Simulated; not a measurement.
Neutral livermorium, configuration [Rn] 5f14 6d10 7s2 7p4 (a chosen configuration; the ground configuration is not known). Calculated with a radial shooting solver on a logarithmic mesh with Libxc functionals: Dirac Kohn-Sham, SOGGA, spin-unpolarised, spherical densities, finite nucleus; open shells fill j = l - 1/2 first; Fermi nuclear charge, rms radius 6.12 fm (estimated from 0.836 A^(1/3) + 0.57 fm).

Radial electron density D(r) = 4 pi r^2 rho(r):

r (bohr)   D(r) (e/bohr)
0.0004332          40.40
0.0005084          48.14
0.0005966          56.99
0.0007058          67.59
0.0008282          78.97
0.0009719          91.63
0.001141           105.5
0.001349           121.3
0.001583           137.2
0.001858           153.6
0.00218            169.9
0.002559           185.5
0.003027           200.0
0.003552           211.2
0.004168           218.7
0.004892           221.7
0.005787           219.6
0.006791           213.0
0.007969           203.1
0.009352           192.2
0.01097            183.6
0.01298            180.6
0.01523            185.7
0.01788            198.6
0.02098            215.8
0.02482            231.4
0.02912            236.7
0.03418            229.3
0.04011            213.2
0.04707            199.7
0.05568            200.9
0.06534            218.5
0.07667            238.5
0.08998            240.6
0.1064             215.6
0.1249             183.9
0.1466             171.4
0.172              182.9
0.2019             192.1
0.2388             170.4
0.2802             126.5
0.3288             91.35
0.3859             81.20
0.4565             83.01
0.5357             77.19
0.6286             61.74
0.7377             45.33
0.8657             33.44
1.024              25.20
1.202              19.25
1.41               14.23
1.655              10.05
1.958              6.611
2.297              4.218
2.696              2.574
3.164              1.513
3.713             0.8555
4.392             0.4423
5.154             0.2161
6.048            0.09430
7.098            0.03546
8.396            0.01021
9.853           0.002425
11.56          0.0004340

D(r) has 5 maxima, at r = 0.00497, 0.0287, 0.0844, 0.199, 0.456 bohr, and minima at 0.0128, 0.0506, 0.145, 0.389 bohr, inside which lie 2.33, 10.42, 30.32, 63.83 electrons.

Time and hardware: the run behind this took 0.25 s on one thread (processor not recorded).
